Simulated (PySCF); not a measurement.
**Telling isomers of C7H11F3O apart by NMR**

All values are calculated (PySCF): geometry from GFN2-xTB, GIAO PBE0/pcSseg-1 shieldings. Single conformer, relativity neglected, averaged over atoms made equivalent by symmetry, fast rotation or ring inversion, in vacuum.

δ = σ(ref) − σ, references computed at the same level: ¹H (σref 31.72) and ¹³C (σref 186.93) against TMS. Splittings of carbon signals by F and P are missing where no couplings were computed. Where no couplings were computed, multiplicities follow the n + 1 count of equivalent neighbours, and m marks all less simple cases (inequivalent or close neighbours, rings, F or P nearby). Shifts are as computed. Against solution values, carbons near 30 ppm lie about +3 ppm off and those near 130 ppm about +5 ppm. Of 1211 compounds with measured shifts, 218 miss one by over three times the rms of a fit or turn the order of signals round; such compounds aren't used in these exercises.

(1) Tabulate the signals of `CC(C)(C)OCC(F)=C(F)F`, `C=C(OC(F)(F)F)C(C)(C)C` and their relative energies.

(2) What is the quickest way to tell CC(C)(C)OCC(F)=C(F)F from C=C(OC(F)(F)F)C(C)(C)C?

Results:

(1) 
```tsv
SMILES	carbon types	δC	δH	E rel. (kcal/mol)
CC(C)(C)OCC(F)=C(F)F	3×C 1×CH2 3×CH3	168.4, 140.8, 76.9, 64.0, 30.1	4.62 (m, 2H), 1.31 (s, 9H)	33.7
C=C(OC(F)(F)F)C(C)(C)C	3×C 1×CH2 3×CH3	172.7, 130.3, 96.1, 38.9, 29.3	5.09 (br s, 1H), 4.86 (br s, 1H), 1.22 (s, 9H)	0.0
```

Energies are electronic energies at PBE0/pcSseg-1 on these geometries, without zero-point or thermal terms, each for the one conformer computed, which needn't be the lowest.

(2) Both give the same number of carbon signals, with the same numbers of each carbon type, so the positions decide. The first has a fully substituted sp3 carbon bonded to O (C) at 76.9 ppm, the second an allylic quaternary sp3 carbon (C) at 38.9 ppm. Their most deshielded carbons lie at 168.4 and 172.7 ppm. In the proton spectra the most deshielded non-exchanging signals are 4.62 (m, 2H) and 5.09 (br s, 1H).

Of two timed runs behind this (PBE0/pcSseg-1 NMR shielding; inputs of 22 atoms), the shorter took 48 s of wall time and the longer 70 s, on one thread of Arm Neoverse V1 (where recorded). Some hosts were shared, so the times are rough.
